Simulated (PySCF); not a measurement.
Computed with PBE-D3(BJ)/def2-TZVP // PBE-D3(BJ)/def2-SVP run with PySCF. Gas-phase values, no solvent. One relaxed conformer stands for a flexible species; it need not be the lowest. Excitations are Tamm–Dancoff values on a coarser integration grid. The basis has no diffuse functions, so Rydberg states are missing or too high.

Reference species (SMILES): `[I][Sn]([I])([I])[I]` (neutral, multiplicity 1).

The S1 oscillator strength is 0.000 and the LUMO is -4.61 eV. The HOMO is -6.78 eV and the S1 excitation (TDA) comes out as 2.30 eV.

Changed species: `C[O][Sn]([O]C)([O]C)[I]` (1 of 4 OCH3 replaced by I; the reference has 4 of 4 OCH3 replaced by I).

Q: Predict the effect on the S1 oscillator strength, LUMO, HOMO and S1 excitation (TDA).

A: the S1 oscillator strength stays essentially unchanged; the LUMO goes up by 1.12 eV, to -3.49 eV; the HOMO goes up by 0.33 eV, to -6.45 eV; the S1 excitation (TDA) goes up by 0.80 eV, to 3.10 eV.
